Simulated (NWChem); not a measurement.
Species: GaH3OCl2; SMILES of its parts O.[Cl][GaH][Cl]

```xyz
7

Ga     0.1936     0.0001     0.5754
H      0.3991     0.0013     2.1168
Cl    -0.4133     1.8401    -0.4711
Cl    -0.4216    -1.8388    -0.4680
O      2.1295    -0.0048    -0.3150
H      2.1306    -0.7865    -0.9006
H      2.1347     0.7775    -0.8999
```
Atoms are numbered in this order, from 1.

Results from NWChem. Pople sets run with spherical d functions. Geometry: optimised at B3LYP/6-31G* (spherical d). Field at 589 nm.

Q: Among these, which level gives the lowest value of “anisotropy (bohr³)”?
(A) B3LYP/6-31G*
(B) B3LYP/def2-SVPD
(C) B3LYP/aug-cc-pVDZ
(D) B3LYP/def2-SVP

A: D, B3LYP/def2-SVP. Values: B3LYP/def2-SVP 14.2; B3LYP/def2-SVPD 15.2; B3LYP/aug-cc-pVDZ 15.7; B3LYP/6-31G* 18.4
